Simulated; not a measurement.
Values are calculated unless marked as measured or tabulated.
Species: Fr XV. Configuration: [Kr] 4d10 4f14 5s2 5p(1/2: 1, 3/2: 4) 5d(3/2: 4, 5/2: 2) (not the ground configuration). Level of theory: Dirac Kohn-Sham, BLYP, spin-unpolarised, spherical densities, finite nucleus; Fermi nuclear charge, rms radius 5.6951 fm (a radial shooting solver on a logarithmic mesh with Libxc functionals).

Normalised radial functions P(r) = r R(r) (large component), r in bohr:

```
   r/bohr * 4f5/2, o 5d5/2 (the largest magnitude, 1.65, reaches the edge; | marks zero, & curves that meet)
 0.001952                             &
 0.002562                             &
 0.003362                             &
 0.004413                             &
 0.005793                             &
 0.007604                             &
 0.009981                             &
   0.0131                             &
  0.01706                             &
  0.02239                             *o
  0.02939                             * o
  0.03858                             *  o
  0.05063                             |*   o
  0.06646                             | *    o
  0.08724                             |    *  o
   0.1145                             |      o *
   0.1491                             |  o          *
   0.1957                         o   |                    *
   0.2569                   o         |                         *
   0.3372                  o          |                          *
   0.4426                          o  |                      *
   0.5809                             |         o     *
   0.7625                             |       *          o
    1.001                             |  *               o
    1.303                             |*          o
    1.711                             *    o
    2.245                             *o
    2.947                             &
```

4f5/2: eigenvalue -501.26 eV, 0 radial nodes, <r> = 0.390 bohr, 90 % of the charge inside 0.609 bohr. 5d5/2: eigenvalue -283.39 eV, 2 radial nodes at r = 0.170, 0.470 bohr, <r> = 0.931 bohr, 90 % of the charge inside 1.33 bohr.

Timing: the run behind this took 0.16 s (wall time) on one thread (processor not recorded).
